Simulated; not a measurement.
Consider the hydrogenolysis of the Si–F bond: `O[SiH](F)[SiH2]F` + H₂ → `O[SiH](F)[SiH3]` + H–F.

Calculated with an electronic-structure code (gas phase, PBE0-D4/def2-TZVP geometries, no zero-point term in ΔE). CBS: MP2 limit from def2 TZ/QZ plus the TZ coupled-cluster correction, frozen cores. This one scheme is used for every species. Functionals use def2-TZVPP. HSE06 is defined as in plane-wave codes. Each species was taken in one conformer, which may not be the lowest.

`O[SiH](F)[SiH2]F`:

Z-matrix (Å, degrees):
```
Si
F 1 1.601
Si 1 2.358 2 107.8
O 1 1.634 2 110.8 3 -119.8
H 1 1.480 2 107.1 3 124.8
F 3 1.612 1 106.0 2 -87.3
H 3 1.485 1 114.0 2 31.5
H 3 1.487 1 111.6 2 155.7
H 4 0.959 1 118.4 2 77.2
```

H₂:

Z-matrix (Å, degrees):
```
H
H 1 0.746
```

`O[SiH](F)[SiH3]`:

Cartesian coordinates in Å:
```
O 0.589 1.564 -0.932
Si -0.548 0.455 -0.540
F -1.025 -0.335 -1.851
Si 0.452 -1.047 0.948
H 0.324 2.347 -1.419
H -1.775 1.123 -0.026
H -0.512 -2.128 1.288
H 0.830 -0.332 2.195
H 1.666 -1.647 0.336
```

H–F:

Z-matrix (Å, degrees):
```
F
H 1 0.920
```

| level | ΔE (kJ/mol) |
| --- | --- |
| LDA (SPW92) | 87.1 |
| PBE-QIDH | 90.2 |
| revPBE | 88.3 |
| r2SCAN0 | 96.0 |
| HSE06 | 86.2 |
| LC-ωPBE | 91.1 |
| HF/def2-TZVPP | 96.7 |
| SCS-MP2/def2-QZVPP | 100.3 |

Problem. What does CCSD(T)/CBS give? (Estimate.)

Solution. The program gave: +94.2 kJ/mol. The listed levels differ from it by -7.1, -4.0, -5.9, 1.8, -8.0, -3.1, 2.5, 6.1 kJ/mol.

Problem. What do rigid-rotor, harmonic-oscillator terms from PBE0-D4/def2-TZVP frequencies (298.15 K, 1 bar) make of the CCSD(T)/CBS value? (Estimate.)

Solution. The program gave: ΔZPE = +9.5 kJ/mol, ΔH = +102.2 kJ/mol, ΔS = 20 J/(mol·K), ΔG = +96.2 kJ/mol. Modes under 50 cm⁻¹ make the entropy rough.

Largest T1 diagnostic among the species: 0.013.

Leaving LDA and LC-ωPBE aside and taking each functional with its dispersion term where it has one, the values, not all of them listed here, spread over 15.3 kJ/mol, from HSE06-D4 to BLYP-D4. At CCSD(T), def2-SVP lies −16.5 kJ/mol from the extrapolated value and def2-TZVPP −2.8 kJ/mol.

Wall-clock times of runs on species here (2 to 9 atoms): CCSD(T)/def2-QZVPP single point (2 runs), 0.15 to 0.75 s each on 2 threads; PBE0-D4/def2-TZVPP single point (4 runs), 0.05 to 4.4 s each on 2 to 4 threads; CCSD(T)/def2-SVP single point (4 runs), 0.1 to 4.1 s each on 2 to 4 threads; HSE06-D4/def2-TZVPP single point, 19 s on 2 threads; MP2/def2-QZVPP single point (2 runs), 12 to 41 s each on 2 to 4 threads; CCSD(T)/def2-TZVPP single point (4 runs), 0.1 s to 2.3 min each on 2 to 4 threads. The processor was Arm Neoverse V2 (where recorded). Some hosts were shared, so the times are rough. The program was a development build.
